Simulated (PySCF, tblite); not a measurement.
# Complex of BeF2 and methylamine

A gas-phase complex of BeF2 and methylamine; neutral, singlet. The structure comes from a short search (6 tight-binding starts) and was relaxed by PBE0-D3(BJ)/def2-SVPD; another way of binding may lie lower. Frequencies by PBE0-D3(BJ)/def2-SVPD show no clear imaginary mode.

Parts: 1 = BeF2 ([F][Be][F]), atoms 1–3; 2 = methylamine (CN), atoms 4–10.

Coordinates in Å:
```
F1     -0.007    0.943   -0.927
Be2     0.418   -0.420   -0.738
F3     -0.143   -1.646   -0.224
C4      2.954    0.473   -1.179
N5      2.063   -0.692   -1.276
H6      3.950    0.267   -1.591
H7      3.053    0.762   -0.126
H8      2.491    1.311   -1.711
H9      2.424   -1.486   -0.749
H10     2.019   -1.014   -2.243
```

| contact | kind (by geometry) | distance (Å) | angle (°) |
| --- | --- | --- | --- |
| Be2···N5 | bond | 1.751 | - |

The parts are joined by the bond Be2–N5, so these are energies of forming such bonds; deforming the relaxed parts to their shape in the adduct costs 12.1 kcal/mol, which the interaction energies leave out.

Interaction energies are complex less parts, with the parts frozen as they stand in it; counterpoise-corrected, in kcal/mol (PySCF).

Task: How strongly do the parts interact, level by level?

Result: 
```
                  level  interaction  superposition error removed
wB97M-D3(BJ)/def2-TZVPD       -43.31                        -1.30
 PBE0-D3(BJ)/def2-TZVPD       -44.76                        -1.38
```

Task: What holds them together? Decompose the wB97M-D3(BJ)/def2-TZVPD energy: frozen parts, their antisymmetrised product, then relaxation.

Result: electrostatic -64.5, Pauli repulsion +56.2, orbital relaxation -34.0, dispersion correction -2.3 kcal/mol, which sum to the value before the counterpoise correction; the Pauli term holds the exchange-correlation of the frozen density too. Of the attraction, 64 % is electrostatic, 34 % is orbital relaxation, 2 % is dispersion correction.

The parts were also relaxed and run alone, at the levels used for the complex: shieldings by PBE0/pcSseg-2; core levels by delta-SCF with SCAN, pcX-2 on the ionised atom and pcseg-1 elsewhere, spin-free X2C.

Values alone: shielding of Be2 (ppm): 105.9; shielding of N5 (ppm): 244.4; F1 1s core level (eV): 692.86; Be2 1s core level (eV): 123.68; N5 1s core level (eV): 405.10.

Task: What does binding change?

Result: 
| property | alone | in the complex | change |
| --- | --- | --- | --- |
| shielding of Be2 (ppm) | 105.9 | 103.8 | -2.1 |
| shielding of N5 (ppm) | 244.4 | 230.0 | -14.4 |
| F1 1s core level (eV) | 692.86 | 690.56 | -2.30 |
| Be2 1s core level (eV) | 123.68 | 120.36 | -3.32 |
| N5 1s core level (eV) | 405.10 | 407.69 | +2.59 |

The 6 runs behind this took 17 min in all, one thread each of Arm Neoverse N1 on a shared host, launched as `OMP_NUM_THREADS=1 python cluster_run.py task.json out`.
